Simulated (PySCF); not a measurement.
H₅OSi₂, charge +1, singlet, geometry from GFN2-xTB (a state made from the parent by changing its charge); PBE0/6-31G*, TDA run with PySCF.

Here is a job for PySCF.
```python
from pyscf import gto, scf, dft, tdscf

mol = gto.Mole()
mol.atom = '''
    Si    1.597678   -0.386056    0.260282
    O     0.112438   -0.027969    0.013709
    Si   -1.586412    0.383590   -0.257156
    H     2.040172   -1.680792   -0.216181
    H     2.398993    0.608740    0.944059
    H    -1.453845    1.777831   -0.653348
    H    -1.930805   -0.568374   -1.302737
    H    -2.111738    0.120880    1.074765
'''
mol.basis = '6-31g*'
mol.charge = 1
mol.spin = 0
mol.verbose = 4
mol.build()

mf = dft.RKS(mol)
mf.xc = 'pbe0'
mf.kernel()
td = mf.TDA()
td.nstates = 2
td.kernel()
td.analyze()
```

Problem. What does PySCF print? Leave out banner, timings and long lists.

Solution. 
```
PySCF version 2.14.0

[INPUT] verbose = 4
[INPUT] num. atoms = 8
[INPUT] num. electrons = 40
[INPUT] charge = 1
[INPUT] spin (= nelec alpha-beta = 2S) = 0
[INPUT] symmetry False subgroup None
[INPUT] Mole.unit = angstrom
[INPUT] Symbol           X                Y                Z      unit          X                Y                Z       unit  Magmom
[INPUT]  1 Si     1.597678000000  -0.386056000000   0.260282000000 AA    3.019173855243  -0.729540108745   0.491861695154 Bohr   0.0
[INPUT]  2 O      0.112438000000  -0.027969000000   0.013709000000 AA    0.212477025994  -0.052853749978   0.025906255442 Bohr   0.0
[INPUT]  3 Si    -1.586412000000   0.383590000000  -0.257156000000 AA   -2.997884200724   0.724880044122  -0.485954411289 Bohr   0.0
[INPUT]  4 H      2.040172000000  -1.680792000000  -0.216181000000 AA    3.855366327006  -3.176236552360  -0.408522883335 Bohr   0.0
[INPUT]  5 H      2.398993000000   0.608740000000   0.944059000000 AA    4.533439744749   1.150351881068   1.784012955431 Bohr   0.0
[INPUT]  6 H     -1.453845000000   1.777831000000  -0.653348000000 AA   -2.747368877568   3.359613685762  -1.234648784032 Bohr   0.0
[INPUT]  7 H     -1.930805000000  -0.568374000000  -1.302737000000 AA   -3.648692649941  -1.074071196324  -2.461816142338 Bohr   0.0
[INPUT]  8 H     -2.111738000000   0.120880000000   1.074765000000 AA   -3.990606466837   0.228430093937   2.031011498268 Bohr   0.0

nuclear repulsion = 147.875747114797
number of shells = 32
number of NR pGTOs = 149
number of NR cGTOs = 60
basis = 6-31g*
ecp = {}

******** <class 'pyscf.dft.rks.RKS'> ********
method = RKS
initial guess = minao
damping factor = 0
level_shift factor = 0
DIIS = <class 'pyscf.scf.diis.CDIIS'>
diis_start_cycle = 1
diis_space = 8
diis_damp = 0
SCF conv_tol = 1e-09
SCF conv_tol_grad = None
SCF max_cycles = 50
direct_scf = True
direct_scf_tol = 1e-13
XC library pyscf.dft.libxc version 7.1.2
    S. Lehtola, C. Steigemann, M. J. T. Oliveira, and M. A. L. Marques,  SoftwareX 7, 1–5 (2018)
XC functionals = pbe0
    C. Adamo and V. Barone,  J. Chem. Phys. 110, 6158 (1999)
    M. Ernzerhof and G. E. Scuseria,  J. Chem. Phys. 110, 5029 (1999)
radial grids:
    Treutler-Ahlrichs [JCP 102, 346 (1995); DOI:10.1063/1.469408] (M4) radial grids

becke partition: Becke, JCP 88, 2547 (1988); DOI:10.1063/1.454033
pruning grids: <function nwchem_prune>
grids dens level: 3
symmetrized grids: False
atomic radii adjust function: <function treutler_atomic_radii_adjust>
small_rho_cutoff = 0
Set gradient conv threshold to 3.16228e-05
Initial guess from minao.
tot grids = 101488
init E= -656.86079207318
  HOMO = -0.363105297830696  LUMO = -0.11640887802205  gap/eV = 6.71295
cycle= 1 E= -656.480128421289  delta_E= 0.381  |g|= 0.705  |ddm|= 2.43
  HOMO = -0.420156975661139  LUMO = -0.289572629000742  gap/eV = 3.55338
cycle= 2 E= -656.106017293516  delta_E= 0.374  |g|=  1.5  |ddm|= 1.53
  HOMO = -0.537006344758872  LUMO = -0.30958184814061  gap/eV = 6.18854
cycle= 3 E= -656.584218420753  delta_E= -0.478  |g|= 0.0832  |ddm|= 1.11
  HOMO = -0.51785768917515  LUMO = -0.292917508848489  gap/eV = 6.12093
cycle= 4 E= -656.586207483093  delta_E= -0.00199  |g|= 0.0185  |ddm|= 0.131
  HOMO = -0.520566063864653  LUMO = -0.29418992741784  gap/eV = 6.16001
cycle= 5 E= -656.586321714549  delta_E= -0.000114  |g|= 0.00197  |ddm|= 0.0271
  HOMO = -0.520742863472719  LUMO = -0.294645486979407  gap/eV = 6.15242
cycle= 6 E= -656.586322722598  delta_E= -1.01e-06  |g|= 0.000508  |ddm|= 0.00268
  HOMO = -0.520804551097368  LUMO = -0.29454068381661  gap/eV = 6.15695
cycle= 7 E= -656.586322805183  delta_E= -8.26e-08  |g|= 4.99e-05  |ddm|= 0.000731
  HOMO = -0.520801662775823  LUMO = -0.294544196305935  gap/eV = 6.15678
cycle= 8 E= -656.586322805977  delta_E= -7.95e-10  |g|= 5.82e-06  |ddm|= 6.31e-05
  HOMO = -0.520799762124751  LUMO = -0.294544784237859  gap/eV = 6.15671
Extra cycle  E= -656.586322805979  delta_E= -1.36e-12  |g|= 6.42e-06  |ddm|= 1.17e-05
converged SCF energy = -656.586322805979

******** <class 'pyscf.tdscf.rks.TDA'> for <class 'pyscf.dft.rks.RKS'> ********
nstates = 2 singlet
deg_eia_thresh = 1.000e-03
wfnsym = None
conv_tol = 1e-05
eigh lindep = 1e-12
eigh level_shift = 0
eigh max_cycle = 100

Excitation energies (eV)
[4.76676188 5.5858525 ]

** Singlet excitation energies and oscillator strengths **
Excited State   1:      4.76676 eV    260.10 nm  f=0.0008
      18 -> 21        0.18713
      20 -> 21       -0.68015
Excited State   2:      5.58585 eV    221.96 nm  f=0.0953
      19 -> 21       -0.70228

** Transition electric dipole moments (AU) **
state          X           Y           Z        Dip. S.      Osc.
  1         0.0207      0.0770     -0.0123      0.0065      0.0008
  2         0.8076     -0.2091      0.0184      0.6963      0.0953

** Transition velocity dipole moments (imaginary part, AU) **
state          X           Y           Z        Dip. S.      Osc.
  1         0.0020      0.0074     -0.0011      0.0001      0.0002
  2         0.0785     -0.0206     -0.0004      0.0066      0.0214

** Transition magnetic dipole moments (imaginary part, AU) **
state          X           Y           Z
  1         0.5792     -0.1360      0.1161
  2         0.0078      0.0301     -0.0031
```
